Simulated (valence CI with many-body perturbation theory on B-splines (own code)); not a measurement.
Ac82+ in brief

Level of theory: relativistic CI+MBPT: five valence electrons over a frozen Dirac-Fock core [He], a basis of 9 s, 9 p, 8 d, 6 f, 3 g, 1 h functions for each j, with the one-electron correlation potential Σ1 (screened to all orders), the two-electron term Σ2, the three-electron term Σ3, Breit, model QED; selected single and double excitations, second order for the rest (own B-spline code, finite nucleus).

The last digits are not significant, and no measured levels were compared; by estimate large intervals hold to a few tenths of a per cent, small ones and those within an open d or f shell to about a per cent. Among the levels kept, up to 1200 cm⁻¹ of a level comes from second order outside the variational space, and about a tenth of that is noise between levels of different J, which matters for small intervals.

Levels are named by their leading jj configuration (3d3/2^4 stands for four electrons in 3d with j = 3/2), which in mixed levels can hold well under half, so a name can repeat and another be missing.

Rates and lifetimes use the calculated energies. Strong lines usually hold to 10 to 20 %, long lifetimes can be off by a factor of two.

(1) What is the ground level?

(2) How well does LS coupling describe the low levels?

(3) What are the static dipole polarisabilities of the lowest levels?

(4) Among levels below 1324.1 Ry, which E1 lines absorb most strongly from the ground level?

(5) Name the longest-lived excited levels whose lifetime is computed, and their main decay.

Results:

(1) (2s^2 2p1/2^2 2p3/2) J=3/2, composition 49 % 2s2 2p3 2P° + 28 % 2s2 2p3 2D° + 23 % 2s2 2p3 4S°, g = 1.288.

(2) Among the lowest 20 levels the leading LS term, summed over configurations, holds 64 % on average. For single configurations the figures are 64 % in LS and 100 % in jj coupling. Terms mix most in the J = 3/2 level at 1015.8 Ry, where the leading one holds 36 %.

(3) (2s^2 2p1/2^2 2p3/2) J=3/2 2.23e-05 (tensor 3.9e-06) bohr³, of which the core gives 8.67e-08.

(4) to (2s^2 2p1/2^2 3d5/2) J=5/2 at 0.08742 nm, f = 0.545; to (2s^2 2p1/2 2p3/2 3d3/2) J=5/2 at 0.07147 nm, f = 0.476; to (2s^2 2p1/2 2p3/2 3d3/2) J=3/2 at 0.07145 nm, f = 0.283.

(5) (2s^2 2p1/2 2p3/2^2) J=5/2 at 247.7 Ry lives 16.9 ps, mostly by M1 to (2s^2 2p1/2^2 2p3/2) J=3/2; (2s^2 2p1/2 2p3/2^2) J=1/2 at 253.1 Ry lives 5.63 ps, mostly by M1 to (2s^2 2p1/2^2 2p3/2) J=3/2; (2s^2 2p1/2 2p3/2^2) J=3/2 at 246.1 Ry lives 3.02 ps, mostly by M1 to (2s^2 2p1/2^2 2p3/2) J=3/2.

Timing: the run behind this took 91 s of wall time on one thread of AMD EPYC 9R45 (Zen 5). The host was shared with other jobs.
